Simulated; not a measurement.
Results of a calculation; reference values are marked as such.
The hassium ion Hs4+, configuration [Xe] 4f14 5d10 5f14 6s1 6p6 6d4 7p1 (not the ground configuration).

Code: a radial shooting solver on a logarithmic mesh with Libxc functionals. Model: scalar-relativistic Kohn-Sham, SCAN, spin-polarised, spherical densities, finite nucleus; open shells are filled with parallel spins first (spin-orbit coupling, left out, can overturn this in heavy ions); meta-GGA in the generalised Kohn-Sham scheme; Fermi nuclear charge, rms radius 5.97 fm (estimated from 0.836 A^(1/3) + 0.57 fm).

Energy parts (eV):
part                       energy
total                 -1157129.24
kinetic                1486241.76
electron-nucleus      -3037923.15
Hartree                 411850.31
exchange-correlation    -17298.15

Orbitals (lengths in bohr, moments of r in powers of bohr; <r^-3> diverges for s and p1/2; r(max) is where P^2 peaks):
\begin{tabular}{lrrrrr}
orbital & occ. & eigenvalue (eV) & r(max) & <r^2> & <r^-3> \\ \hline
1s up & 1 & -174347.9 & 0.005801 & 0.0001598 & - \\
1s down & 1 & -174347.7 & 0.005801 & 0.0001598 & - \\
2s up & 1 & -34948.90 & 0.03680 & 0.002332 & - \\
2s down & 1 & -34948.68 & 0.03680 & 0.002332 & - \\
2p up & 3 & -26934.20 & 0.03346 & 0.002340 & 97520 \\
2p down & 3 & -26933.95 & 0.03346 & 0.002340 & 97520 \\
3s up & 1 & -9322.425 & 0.1059 & 0.01509 & - \\
3s down & 1 & -9322.312 & 0.1059 & 0.01509 & - \\
3p up & 3 & -7166.467 & 0.1132 & 0.01763 & 25280 \\
3p down & 3 & -7166.343 & 0.1132 & 0.01763 & 25280 \\
3d up & 5 & -5749.145 & 0.09364 & 0.01499 & 2336 \\
3d down & 5 & -5748.936 & 0.09365 & 0.01499 & 2336 \\
4s up & 1 & -2649.566 & 0.2348 & 0.06766 & - \\
4s down & 1 & -2649.280 & 0.2348 & 0.06766 & - \\
4p up & 3 & -1949.570 & 0.2594 & 0.08378 & 7219 \\
4p down & 3 & -1949.331 & 0.2594 & 0.08378 & 7218 \\
4d up & 5 & -1407.212 & 0.2621 & 0.09049 & 626.4 \\
4d down & 5 & -1406.884 & 0.2621 & 0.09048 & 626.4 \\
4f up & 7 & -889.5215 & 0.2222 & 0.08295 & 146.3 \\
4f down & 7 & -889.1552 & 0.2222 & 0.08293 & 146.3 \\
5s up & 1 & -697.1630 & 0.4710 & 0.2663 & - \\
5s down & 1 & -696.7900 & 0.4710 & 0.2668 & - \\
5p up & 3 & -468.0038 & 0.5350 & 0.3507 & 1982 \\
5p down & 3 & -467.9515 & 0.5353 & 0.3513 & 1976 \\
5d up & 5 & -273.7906 & 0.5894 & 0.4567 & 150.6 \\
5d down & 5 & -273.6385 & 0.5897 & 0.4565 & 150.4 \\
5f up & 7 & -95.6601 & 0.6672 & 0.7368 & 23.76 \\
5f down & 7 & -94.6513 & 0.6655 & 0.7235 & 24.07 \\
6s up & 1 & -156.1181 & 0.9545 & 1.167 & - \\
6p up & 3 & -98.0664 & 1.152 & 1.782 & 361.6 \\
6p down & 3 & -95.1723 & 1.141 & 1.739 & 377.6 \\
6d up & 4 & -51.0682 & 1.476 & 3.214 & 18.49 \\
7p up & 1 & -33.0512 & 2.602 & 8.486 & 77.46 \\
\end{tabular}

The highest occupied level is 7p up at -33.051 eV. The electron density at the nucleus is 2.818e+07 e/bohr^3 (large components only). Spin moment in Bohr magnetons: 6. The spin density at the nucleus is 9085 e/bohr^3 (1s 25, 2s 9, 3s 22, 4s 33, 5s 76, 6s 8920).

Empty levels of this run are not shown, since the potential may be unsettled where no density lies.

Time and hardware: the calculation behind this took 0.42 s of wall time on one thread of Arm Neoverse N1. The host was shared with other jobs, which can slow a run.
